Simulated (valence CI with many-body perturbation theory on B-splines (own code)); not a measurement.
Missing levels of Bk LVII

Method: relativistic CI+MBPT: five valence electrons over a frozen Dirac-Fock core [Kr], radial functions for each j: 7 s, 7 p, 8 d, 6 f, 4 g, 1 h, with the one-electron correlation potential Σ1 (screened to all orders), the two-electron term Σ2, the three-electron term Σ3, Breit, model QED; selected single and double excitations, second order for the rest, scaled by the run's own slope (own B-spline code, finite nucleus).

The last digits are not significant, and no measured levels were compared; by estimate large intervals hold to a few tenths of a per cent, small ones and those within an open d or f shell to about a per cent. Excitations out of the core, of the other parity, are not computed and may begin above about 201 eV (a cautious bound); beyond it only levels of the ground parity were kept, without lifetimes.

```
                      Level  E (cm⁻¹)
      (4d3/2^4 4d5/2) J=5/2         0
(4d3/2^3 4d5/2^2) J=5/2 [a]    545520
(4d3/2^3 4d5/2^2) J=7/2 [a]    597550
(4d3/2^3 4d5/2^2) J=3/2 [a]         ?
   (4d3/2^3 4d5/2^2) J=11/2         ?
    (4d3/2^3 4d5/2^2) J=9/2    631600
(4d3/2^3 4d5/2^2) J=5/2 [b]    649410
(4d3/2^3 4d5/2^2) J=7/2 [b]    667360
    (4d3/2^3 4d5/2^2) J=1/2    670480
(4d3/2^3 4d5/2^2) J=3/2 [b]    753810
(4d3/2^2 4d5/2^3) J=5/2 [a]         ?
(4d3/2^2 4d5/2^3) J=7/2 [a]   1179400
   (4d3/2^2 4d5/2^3) J=11/2         ?
(4d3/2^2 4d5/2^3) J=9/2 [a]   1192300
(4d3/2^2 4d5/2^3) J=1/2 [a]         ?
   (4d3/2^2 4d5/2^3) J=13/2   1212600
(4d3/2^2 4d5/2^3) J=3/2 [a]   1220800
(4d3/2^2 4d5/2^3) J=5/2 [b]         ?
(4d3/2^2 4d5/2^3) J=9/2 [b]   1252100
(4d3/2^2 4d5/2^3) J=7/2 [b]   1261700
```

Levels are named by their leading jj configuration (3d3/2^4 stands for four electrons in 3d with j = 3/2), which in mixed levels can hold well under half, so a name can repeat and another be missing. Letters in brackets count levels of one name in rising energy.

(1) The levels stand in rising order. What does the calculation give for the missing energies?

## Answers

(1) (4d3/2^3 4d5/2^2) J=3/2 [a] 605910; (4d3/2^3 4d5/2^2) J=11/2 608250; (4d3/2^2 4d5/2^3) J=5/2 [a] 1136500; (4d3/2^2 4d5/2^3) J=11/2 1185400; (4d3/2^2 4d5/2^3) J=1/2 [a] 1211600; (4d3/2^2 4d5/2^3) J=5/2 [b] 1224200.

Timing: the calculation behind this took 6.4 min of wall time on one thread of Intel Xeon at 2.3 GHz. The host was shared with other jobs.
